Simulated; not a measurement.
Consider the redistribution: `[OH][Zr]([OH])([F])[F]` + `C[SiH](N)S` → `[OH][Zr]([F])([F])[SH]` + `C[SiH](N)O`.

Gas-phase electronic energies from the program, PBE0-D4/def2-TZVP geometries. CCSD(T)/CBS is the MP2 limit (def2-TZVPP, def2-QZVPP) plus CCSD(T) − MP2 in def2-TZVPP, frozen cores. Functionals use def2-TZVPP. def2 core potentials past Kr. For Zr outer-core shells are correlated without core-valence functions, which leaves a few kJ/mol of doubt a bond. Each species was taken in one conformer, which may not be the lowest.

```tsv
level	ΔE (kJ/mol)
PBE	-0.4
r2SCAN	-5.2
```

What does CCSD(T)/CBS give? (An estimate is asked.)

Computed: -1.8 kJ/mol. The listed levels differ from it by 1.4, -3.4 kJ/mol.

Largest T1 diagnostic among the species: 0.017.

CCSD(T)/CBS has its own doubt, a few kJ/mol and more with outer-core shells, so smaller differences from it don't rank the levels.

Wall times of runs on species here: CCSD(T)/def2-TZVPP single point (4 runs), 48 s to 2.5 min each. They ran on 2 to 4 threads of various Arm Neoverse and Intel Xeon processors (where recorded). Some shared hosts; development build.
